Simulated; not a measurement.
## One elementary step

Start structure (CH₈AlAs, closed shell), relaxed at PBE0-D4/def2-TZVP:

```
11
angstrom
Al -0.7062 -0.6913 -0.2679
C 0.9904 -1.4388 0.3685
H -1.0380 -0.6719 -1.8262
H -1.8761 -0.3868 0.7678
H 0.5919 1.1566 -0.4420
As -0.0678 2.5404 -0.3455
H 1.8115 -1.3030 -0.3403
H 1.2946 -1.0230 1.3329
H 0.8708 -2.5196 0.5137
H -0.4700 2.3145 1.1026
H -1.4009 2.0229 -0.8634
```

The step: CH₅Al ([CH3][AlH2]) + AsH₃ → AlAsH₄ ([AlH2][AsH2]) + CH₄; bonds formed: Al1–As6, C2–H5; bonds broken: Al1–C2, H5–As6. Basis: def2-TZVPP and def2-QZVPP; cores frozen in the correlated methods. Filled d shells of the heavier atoms are correlated. The def2 sets are not built for correlating such inner shells, so the correlated values are less sure here. Extrapolation: Hartree–Fock as exp(−7.88 √X), correlation as X^−2.97. Energies below are by CCSD(T) at an estimated basis limit (MP2 extrapolated from triple and quadruple zeta, plus CCSD(T) − MP2 in triple zeta).

Q: What are the electronic barrier and the energy of the step, from the start structure to the end structure? (Judge from chemistry; the value comes from the calculation.)

A: The calculation gives: Barrier 24.32 kcal/mol; step energy -15.48 kcal/mol (downhill); reverse barrier, their difference, 39.79 kcal/mol. Barrier and step energy count from the start structure, the reverse barrier from the end structure.

The saddle point: One imaginary mode of 1177i cm⁻¹.
```csv
pair,start (Å),saddle (Å),end (Å)
Al1–As6,3.30,2.72,2.44
C2–H5,2.75,1.52,1.09
Al1–C2,1.96,2.11,2.90
H5–As6,1.54,1.87,3.63
```

Zero-point energy (harmonic, PBE0-D4): ZPE is 45.10 kcal/mol at the start and 44.62 kcal/mol at the saddle, so the barrier goes from 24.32 to 23.84 kcal/mol.

No T1 diagnostic of these runs exceeds 0.011.

Labels in which every atom is bracketed show which atoms are joined, not bond orders.

For scale, one of the runs: CCSD(T)/def2-TZVPP, 233 basis functions, launched by `dft run in.yaml --threads 4 --pin off --events-out ev --progress --plain --max-ram 9574MiB`. The run took 100 s on 4 CPU threads of an Arm Neoverse V2 (shared host), with 3.9 GiB of host memory at its peak.
